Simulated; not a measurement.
`[CH3][Cd][O]C(C)(C)C` + `[F][In]([Cl])[Cl]` → `[CH3][Cd][Cl]` + `CC(C)(C)[O][In]([F])[Cl]`  (redistribution)

Computed with an electronic-structure code on PBE0-D4/def2-TZVP structures; ΔE is electronic, products minus reactants. CCSD(T)/CBS adds triple-zeta CCSD(T) − MP2 to the extrapolated MP2 energy (def2 sets, frozen cores). DFT in def2-TZVPP. B3LYP here is the variant with VWN-RPA as its local correlation; programs differ in this. HSE06 is defined as in plane-wave codes. def2 core potentials past Kr. For Cd, In outer-core shells are correlated without core-valence functions, which leaves a few kJ/mol of doubt a bond. One conformer a species, not always the lowest.

`[CH3][Cd][O]C(C)(C)C`:

```xyz
19

C     0.805   -0.700    3.841
Cd    0.729   -0.665    1.755
O     0.774   -0.748   -0.225
C    -0.053    0.032   -1.047
C     0.292   -0.336   -2.487
C     0.211    1.518   -0.818
C    -1.524   -0.278   -0.776
H    -0.134   -0.329    4.252
H     0.965   -1.721    4.191
H     1.622   -0.071    4.196
H    -0.310    0.228   -3.203
H     1.348   -0.131   -2.678
H     0.120   -1.403   -2.648
H     1.270    1.736   -0.973
H    -0.376    2.149   -1.492
H    -0.050    1.799    0.209
H    -1.708   -1.348   -0.900
H    -2.190    0.270   -1.448
H    -1.790   -0.001    0.251
```

`[F][In]([Cl])[Cl]`:

Cartesian coordinates in Å:
```
F 0.608 0.837 1.681
In 0.015 0.020 0.041
Cl -0.773 1.398 -1.603
Cl 0.151 -2.255 -0.119
```

`[CH3][Cd][Cl]`:

Cartesian coordinates in Å:
```
C 0.131 0.503 -0.731
Cd -0.175 -0.671 0.975
Cl -0.511 -1.956 2.844
H 0.559 1.463 -0.443
H 0.816 -0.007 -1.408
H -0.820 0.669 -1.237
```

`CC(C)(C)[O][In]([F])[Cl]`:

Cartesian coordinates in Å:
```
C 1.306 0.617 -0.285
C -0.154 0.392 0.079
C -0.270 -0.337 1.410
C -0.902 1.717 0.130
O -0.804 -0.359 -0.946
In -0.240 -2.164 -1.448
F -1.276 -2.981 -2.859
Cl 1.467 -3.468 -0.619
H 1.380 1.101 -1.262
H 1.806 1.251 0.451
H 1.851 -0.333 -0.319
H -1.319 -0.533 1.642
H 0.159 0.251 2.225
H 0.269 -1.291 1.381
H -0.841 2.220 -0.836
H -0.477 2.372 0.894
H -1.955 1.546 0.362
```

```
             level  ΔE (kcal/mol)  difference from CCSD(T)/CBS
            PBE-D4           -8.7                          2.6
         revPBE-D4           -8.0                          3.3
           BLYP-D4           -8.5                          2.8
         r2SCAN-D4           -9.1                          2.2
            B97M-V           -9.1                          2.2
           PBE0-D4           -9.3                          2.0
          B3LYP-D4           -9.1                          2.2
        r2SCANh-D4           -9.3                          2.0
          HSE06-D4           -9.3                          2.0
          BHLYP-D4          -10.0                          1.3
      CAM-B3LYP-D4           -9.3                          2.0
           ωB97X-V           -9.7                          1.6
           ωB97M-V           -9.7                          1.6
            B2PLYP           -9.0                          2.3
          PBE-QIDH           -9.6                          1.7
               PBE           -8.4                          2.9
            revPBE           -8.1                          3.2
              BLYP           -8.1                          3.2
            r2SCAN           -9.0                          2.3
              PBE0           -9.0                          2.3
           r2SCANh           -9.2                          2.1
           r2SCAN0           -9.4                          1.9
             HSE06           -9.0                          2.3
             BHLYP           -9.5                          1.8
         CAM-B3LYP           -9.0                          2.3
           LC-ωPBE           -9.3                          2.0
RPA@PBE/def2-TZVPP           -8.2                          3.1
       HF/def2-SVP          -10.4                          0.9
      MP2/def2-SVP           -8.7                          2.6
     CCSD/def2-SVP           -8.4                          2.9
  CCSD(T)/def2-SVP           -8.2                          3.1
    MP2/def2-TZVPP           -9.3                          2.0
SCS-MP2/def2-TZVPP           -9.3                          2.0
   CCSD/def2-TZVPP           -9.4                          1.9
CCSD(T)/def2-TZVPP           -9.2                          2.1
     HF/def2-QZVPP          -10.4                          0.9
    MP2/def2-QZVPP          -10.5                          0.8
SCS-MP2/def2-QZVPP          -10.4                          0.9
      HF/CBS(def2)          -10.4                          0.9
    CCSD/CBS(def2)          -11.5                         -0.2
       CCSD(T)/CBS          -11.3                            0
```

Largest T1 diagnostic among the species: 0.015.

In def2-TZVPP, CCSD(T) changes the Hartree–Fock value by +1.2 kcal/mol (the triples alone add +0.2 kcal/mol) and MP2 changes it by +1.1 kcal/mol. At CCSD(T), def2-SVP lies +3.0 kcal/mol from the extrapolated value and def2-TZVPP +2.1 kcal/mol. Leaving LDA and LC-ωPBE aside and taking each functional with its dispersion term where it has one, the values spread over 2.0 kcal/mol, from BHLYP-D4 to revPBE-D4.

CCSD(T)/CBS has its own doubt, a few kJ/mol and more with outer-core shells, so smaller differences from it don't rank the levels.

Wall times of runs on species here (4 to 19 atoms): HSE06-D4/def2-TZVPP single point (2 runs), 1.1 to 1.9 s each on 2 threads; BHLYP-D4/def2-TZVPP single point (4 runs), 0.95 to 6 s each on 2 threads, plus one NVIDIA H100 GPU for 2 of the runs; r2SCANh-D4/def2-TZVPP single point (4 runs), 1.6 to 12 s each on 2 threads, plus one NVIDIA H100 GPU for 2 of the runs; B97M-V/def2-TZVPP single point (4 runs), 2.8 to 15 s each on 2 threads, plus one NVIDIA H100 GPU for 2 of the runs; MP2/def2-QZVPP single point (4 runs), 3.8 to 16 s each on 2 threads, plus one NVIDIA H100 GPU for 2 of the runs; PBE0-D4/def2-TZVP relaxation (4 runs), 5.5 to 72 s each on 2 threads, plus one NVIDIA H100 GPU for 2 of the runs. The processor was AMD EPYC 7R13 (where recorded). Some hosts and some GPUs were shared, and the program was a development build.
